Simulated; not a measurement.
Species: Pd2+. Configuration: [Kr] 4d7.5 4f0.5 (fractional occupations, a model configuration). Calculated with a radial shooting solver on a logarithmic mesh with Libxc functionals: scalar-relativistic Kohn-Sham, RPBE, spin-polarised, spherical densities, point nucleus; open shells are filled with parallel spins first (spin-orbit coupling, left out, can overturn this in heavy ions).

Radial electron density D(r) = 4 pi r^2 rho(r):

r (bohr)  D(r) (e/bohr)   spin D(r)
0.00237           5.162  -0.0000790
0.003237          8.576   -0.000131
0.004423          13.84   -0.000210
0.006042          21.45   -0.000324
0.008254          31.52   -0.000473
0.01128           43.05   -0.000644
0.01541           53.39   -0.000807
0.02105           58.63   -0.000926
0.02875           56.50   -0.000909
0.03928           51.07  -0.0000353
0.05366           52.68     0.00575
0.07273           65.07      0.0301
0.09936           74.04       0.108
0.1357            62.83       0.276
0.1854            49.00       0.488
0.2533            55.58       0.519
0.3461            55.16       0.201
0.4728            30.20     0.00290
0.646             15.69       0.715
0.8825            17.11        1.91
1.206             12.79        2.11
1.647             5.232        1.21
2.25              1.327       0.381
3.05             0.2475      0.0951
4.166           0.08438      0.0736
5.692            0.1002      0.1000
7.776           0.05542      0.0554
10.62           0.01190      0.0119
14.51         0.0005618    0.000562

D(r) has 5 maxima, at r = 0.0224, 0.0986, 0.297, 0.897, 5.60 bohr, and minima at 0.0443, 0.193, 0.678, 4.20 bohr, inside which lie 2.01, 11.10, 29.04, 43.59 electrons.

The run behind this took 0.28 s of wall time on one thread (processor not recorded).
